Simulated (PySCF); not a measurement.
C4H3F3O2.
Numbering: `[CH3:1][O:2][C:3](=[O:4])[C:5]([F:6])=[C:7]([F:8])[F:9]` (hydrogens: H10, H11, H12 on C1)

The same species was optimised twice, with GFN2-xTB and with PBE0-D3(BJ)/def2-SVP (PySCF), and the same property calculations (PySCF, gas phase) were run on both structures.

| coordinate | GFN2-xTB | PBE0-D3(BJ)/def2-SVP | change |
| --- | --- | --- | --- |
| C3–C5 (Å) | 1.493 | 1.477 | -0.016 |
| C7–F8 (Å) | 1.318 | 1.302 | -0.016 |
| C7–F9 (Å) | 1.311 | 1.294 | -0.017 |
| C5–F6 (Å) | 1.341 | 1.328 | -0.013 |
| C5=C7 (Å) | 1.337 | 1.344 | +0.007 |
| O2–C3 (Å) | 1.326 | 1.331 | +0.005 |
| C1–O2 (Å) | 1.422 | 1.418 | -0.004 |
| C3=O4 (Å) | 1.201 | 1.204 | +0.003 |
| C5–C7–F8 (°) | 124.6 | 122.5 | -2.1 |
| F8–C7–F9 (°) | 110.8 | 112.3 | +1.5 |
| C3–C5–F6 (°) | 117.0 | 118.4 | +1.4 |
| F6–C5–C7 (°) | 118.9 | 118.0 | -0.9 |
| C5–C7–F9 (°) | 124.6 | 125.3 | +0.7 |
| O2–C3–O4 (°) | 125.6 | 124.9 | -0.7 |
| O4–C3–C5 (°) | 123.7 | 124.4 | +0.7 |
| C3–C5–C7 (°) | 124.1 | 123.6 | -0.5 |
| C1–O2–C3–O4 (°) | 0 | 0 | 0 |
| O2–C3–C5–F6 (°) | 0 | -1 | -1 |

Rotational constants: A = 3326, B = 1040, C = 796.2 MHz (GFN2-xTB) against A = 3343, B = 1052, C = 804.1 MHz (PBE0-D3(BJ)/def2-SVP). Point groups within 0.08 Å: Cs and Cs. Atoms that the bonding makes alike are paired by their places after alignment.

On the GFN2-xTB structure: HOMO (eV) -7.96 [PBE0/pcSseg-1]; LUMO (eV) -1.37 [PBE0/pcSseg-1]; dipole (D) 1.76 [PBE0/pcSseg-1]; GIAO shielding of C1 (ppm) 132.5 [PBE0/pcSseg-1]; GIAO shielding of O2 (ppm) 148.5 [PBE0/pcSseg-1]; GIAO shielding of C3 (ppm) 20.6 [PBE0/pcSseg-1]; GIAO shielding of O4 (ppm) -80.4 [PBE0/pcSseg-1]; GIAO shielding of C5 (ppm) 55.2 [PBE0/pcSseg-1]; GIAO shielding of F6 (ppm) 374.1 [PBE0/pcSseg-1]; GIAO shielding of C7 (ppm) 14.9 [PBE0/pcSseg-1]; GIAO shielding of F8 (ppm) 254.0 [PBE0/pcSseg-1].

What do these properties become on the PBE0-D3(BJ)/def2-SVP structure?

```csv
property,level,on GFN2-xTB,on PBE0-D3(BJ)/def2-SVP,change
HOMO (eV),PBE0/pcSseg-1,-7.96,-7.84,+0.12
LUMO (eV),PBE0/pcSseg-1,-1.37,-1.37,0.00
dipole (D),PBE0/pcSseg-1,1.76,1.45,-0.31
"energy, GFN2-xTB geometry as zero (kcal/mol)",PBE0/pcSseg-1,0.0,-0.4,-0.4
GIAO shielding of C1 (ppm),PBE0/pcSseg-1,132.5,132.0,-0.5
GIAO shielding of O2 (ppm),PBE0/pcSseg-1,148.5,147.1,-1.4
GIAO shielding of C3 (ppm),PBE0/pcSseg-1,20.6,20.0,-0.6
GIAO shielding of O4 (ppm),PBE0/pcSseg-1,-80.4,-78.7,+1.7
GIAO shielding of C5 (ppm),PBE0/pcSseg-1,55.2,57.2,+2.0
GIAO shielding of F6 (ppm),PBE0/pcSseg-1,374.1,378.8,+4.7
GIAO shielding of C7 (ppm),PBE0/pcSseg-1,14.9,16.7,+1.8
GIAO shielding of F8 (ppm),PBE0/pcSseg-1,254.0,256.9,+2.9
```

The heavy atoms differ by 0.021 Å rms after alignment. Among bonds between heavy atoms C3–C5, C7–F8 and C7–F9 change most and about equally (-0.017 to -0.016 Å). Changes are differences of the printed values. Neither structure is proved a minimum here.

Shape of the structure used: `[CH3:1][O:2][C:3](=[O:4])[C:5]([F:6])=[C:7]([F:8])[F:9]`: C1–O2–C3–O4 0°, O2–C3–C5–F6 -1°.

Wall-clock times with 12 atoms in the input: PBE0/pcSseg-1 NMR shielding (2 runs), 16 to 19 s each; PBE0-D3(BJ)/def2-SVP geometry optimisation, 69 s. They ran on one thread (processor not recorded). The times give a sense of scale, and aren't a controlled comparison.
